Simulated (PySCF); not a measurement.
# The third ionisation energy along the halogens

All values are computed (PySCF 2.14, energy differences of UHF-based or UKS calculations, no spin-orbit coupling). Values in eV. The last column holds reference values (NIST; (s) semi-empirical, (t) theoretical, else measured). Unmarked ones compare directly (S terms, centres of terms, or small fine structure); those marked * lie between the lowest fine-structure levels and include a spin-orbit shift.

| element | configurations | UHF | PBE | PBE0 | MP2 (valence) | SCS-MP2 (valence and next inner shell) | CCSD(T) (valence) | reference |
| --- | --- | --- | --- | --- | --- | --- | --- | --- |
| F (def2-TZVPPD, non-relativistic) | [He] 2s2 2p3 → [He] 2s2 2p2 | 62.257 | 62.856 | 62.934 | 62.824 | 62.582 | 62.604 | 62.708 (s) * |
| Cl (def2-TZVPPD, non-relativistic) | [Ne] 3s2 3p3 → [Ne] 3s2 3p2 | 38.958 | 39.584 | 39.664 | 39.607 | 39.430 | 39.570 | 39.8 ± 0.11 (s) * |
| Br (def2-TZVPPD, non-relativistic) | [Ar] 3d10 4s2 4p3 → [Ar] 3d10 4s2 4p2 | 34.588 | 35.076 | 35.185 | 35.112 | 35.002 | 35.096 | 34.871 ± 0.019 * |
| I (def2-TZVPPD with the def2 core potential (28 electrons), ECP) | [Kr] 4d10 5s2 5p3 → [Kr] 4d10 5s2 5p2 | 29.891 | 30.313 | 30.430 | 30.324 | 30.362 | 30.331 | 29.57 ± 0.025 * |
| At (def2-TZVPPD with the def2 core potential (60 electrons), ECP) | [Xe] 4f14 5d10 6s2 6p3 → [Xe] 4f14 5d10 6s2 6p2 | 28.239 | 28.626 | 28.743 | 28.600 | 28.648 | 28.625 | 26.58 ± 0.05 (s) * |

For At a determinant mixes LS terms or the coupling is close to jj, so these rows are model values.

"Valence" correlates the outer s and p shells and, in groups 3 to 12 and the f block, the outer d or f shell, open or full, or the next shell where the ion has no valence electron left; the wider scheme adds the next inner shell.
